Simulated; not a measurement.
Reaction (substitution at a C–C bond): `CCCC(=O)N(C)C` + `[OH][Ti]([F])([F])[SeH]` → `C[Se][Ti]([OH])([F])[F]` + `CCC(=O)N(C)C`

Isolated molecules relaxed with PBE0-D4/def2-TZVP; ΔE leaves out vibrations. CCSD(T)/CBS adds triple-zeta CCSD(T) − MP2 to the extrapolated MP2 energy (def2 sets, frozen cores). Functionals use def2-TZVPP. For Se, Ti outer-core shells are correlated without core-valence functions, which leaves a few kJ/mol of doubt a bond. Scalar relativity is left out up to krypton. One conformer a species, not always the lowest.

| level | ΔE (kJ/mol) |
| --- | --- |
| PBE-D4 | 4.8 |
| r2SCAN-D4 | 8.5 |

(1) What does CCSD(T)/CBS give? (Best estimate.)

Largest T1 diagnostic among the species: 0.023, so the coupled-cluster value is less sure than usual.

## Answers

(1) The program gave: +6.9 kJ/mol. The listed levels differ from it by -2.1, 1.6 kJ/mol.

From PBE to PBE0 (25 % exact exchange), in def2-TZVPP and without D4, ΔE moves by +4.3 kJ/mol. The D4 term adds −3.6 kJ/mol with B3LYP and −1.9 kJ/mol with PBE0; it sums over pairs of atoms, weighted by their polarisabilities, and B3LYP, whose exchange is more repulsive, gets the larger term.

CCSD(T)/CBS has its own doubt, a few kJ/mol and more with outer-core shells, so smaller differences from it don't rank the levels.

B3LYP here is the variant with VWN-RPA as its local correlation; programs differ in this.

Wall times of runs on species here (7 to 21 atoms): PBE-D4/def2-TZVPP single point (4 runs), 3.2 to 6.5 s each on 2 threads, plus one NVIDIA H100 GPU for 3 of the runs; PBE0-D4/def2-TZVP relaxation (4 runs), 17 to 65 s each on one NVIDIA H100 GPU, with 2 threads. The processor was AMD EPYC 7R13. The hosts and some GPUs were shared, so the times are rough. The program was a development build.
